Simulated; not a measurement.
The numbers below are computed, except where a source is named.
Species: Zn. Configuration: [Ar] 3d10 4s2.

Code: a radial shooting solver on a logarithmic mesh with Libxc functionals. Model: Dirac Kohn-Sham, PBE, spin-unpolarised, spherical densities, point nucleus.

Energy parts (eV):
part                       energy
total                  -48873.939
kinetic                 49782.000
electron-nucleus      -117909.245
Hartree                 21200.920
exchange-correlation    -1947.613

Orbitals (lengths in bohr, moments of r in powers of bohr; <r^-3> diverges for s and p1/2; r(90%) holds 90 % of the orbital's charge):
orbital,occ.,eigenvalue (eV),<r^4>,<r^-3>,r(90%)
1s1/2,2,-9523.173,0.00002983,-,0.0899
2s1/2,2,-1157.909,0.006324,-,0.350
2p1/2,2,-1019.674,0.004512,-,0.321
2p3/2,4,-995.8019,0.004779,769.4,0.326
3s1/2,2,-129.1947,0.4695,-,1.02
3p1/2,2,-85.4424,0.6175,-,1.09
3p3/2,4,-82.3779,0.6573,99.48,1.11
3d3/2,4,-10.3543,3.931,9.631,1.60
3d5/2,6,-9.9978,4.133,9.362,1.62
4s1/2,2,-5.9785,125.0,-,4.12
4p1/2,0,-1.1558,1108,-,7.03
4p3/2,0,-1.0966,1201,1.928,7.17

The highest occupied level is 4s1/2 at -5.978 eV. For comparison, the ionisation energy in NIST's Atomic Spectra Database is 9.394 eV (measured). In exact Kohn-Sham theory the highest level is minus the ionisation energy, but local and semilocal functionals leave it too shallow, through self-interaction and a potential that decays too fast; potentials with the right tail come closer. The density falls to 0.001 e/bohr^3 at r = 4.19 bohr. Summed over all electrons, <r^2> = 33.01 bohr^2, which gives a Langevin (diamagnetic) susceptibility term of -26.1 x 10^-6 cm^3/mol.

Time and hardware: the calculation behind this took 0.17 s of wall time on one thread of Arm Neoverse N1. The host was shared, so the time is rough.
